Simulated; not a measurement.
Reactions of `[SiH3][B]1[O][GeH2]1`.

Program: an electronic-structure code. Geometries: PBE0-D4/def2-TZVP. ΔE: electronic, gas phase. CCSD(T)/CBS is the MP2 limit (def2-TZVPP, def2-QZVPP) plus CCSD(T) − MP2 in def2-TZVPP, frozen cores. This one scheme is used for every species. DFT in def2-TZVPP. B3LYP here is the variant with VWN-RPA as its local correlation; programs differ in this. def2 core potentials past Kr. For Ge, In outer-core shells are correlated without core-valence functions, which leaves a few kJ/mol of doubt a bond. Scalar relativity is left out up to krypton. One conformer a species, not always the lowest.

```tsv
reaction	ωB97X-V (kcal/mol)	MP2/CBS(def2) (kcal/mol)	B3LYP-D4 (kcal/mol)	CCSD(T)/CBS(def2) (kcal/mol)
`[SiH3][B]1[O][GeH2]1` → `[BH]1[O][GeH2]1` + `[SiH2]`	58.4	60.1	56.0	56.5
`[SiH3][B]1[O][GeH2]1` + `CO[Si](O)(O)O` → `CO[Si](O)(O)O[SiH3]` + `[BH]1[O][GeH2]1`	-26.9	-27.8	-26.7	-26.5
`[SiH3][B]1[O][GeH2]1` → `[GeH3][SiH]1BO1`	-9.0	-7.2	-5.9	-7.0
`[SiH3][B]1[O][GeH2]1` + `BBC` → `C[B]1[O][GeH2]1` + `BB[SiH3]`	-3.3	-2.7	-3.0	-2.7
`[SiH3][B]1[O][GeH2]1` + `OC(F)[SiH3]` → `FC([SiH3])O[SiH3]` + `[BH]1[O][GeH2]1`	-19.8	-21.0	-19.4	-19.4
`[SiH3][B]1[O][GeH2]1` + CH₄ → `C[B]1[O][GeH2]1` + SiH₄	-3.6	-3.6	-2.6	-2.7
`[SiH3][B]1[O][GeH2]1` + `[OH][In]([F])[SH]` → `[F][In]([SH])[O][SiH3]` + `[BH]1[O][GeH2]1`	-23.7	-25.3	-22.6	-23.8
`[SiH3][B]1[O][GeH2]1` + `CN[SiH](O)O` → `CN([SiH3])[SiH](O)O` + `[BH]1[O][GeH2]1`	-11.7	-13.5	-10.9	-11.7
`[SiH3][B]1[O][GeH2]1` + `CNCN` → `NCN[SiH3]` + `C[B]1[O][GeH2]1`	-31.1	-34.1	-31.1	-31.5
```

Largest T1 diagnostic: 0.017, for `[BH]1[O][GeH2]1`.

Wall times of runs on species here (3 to 15 atoms): PBE0-D4/def2-TZVPP single point (19 runs), 0.25 to 6.5 s each on 2 to 4 threads, plus one NVIDIA H100 GPU for 2 of the runs; PBE0-D4/def2-TZVP vibrational analysis (12 runs), 0.9 s to 4.4 min each on 2 to 4 threads. They ran on various AMD EPYC, Arm Neoverse and Intel Xeon processors (where recorded). Some hosts and some GPUs were shared with other jobs. The program was a development build.
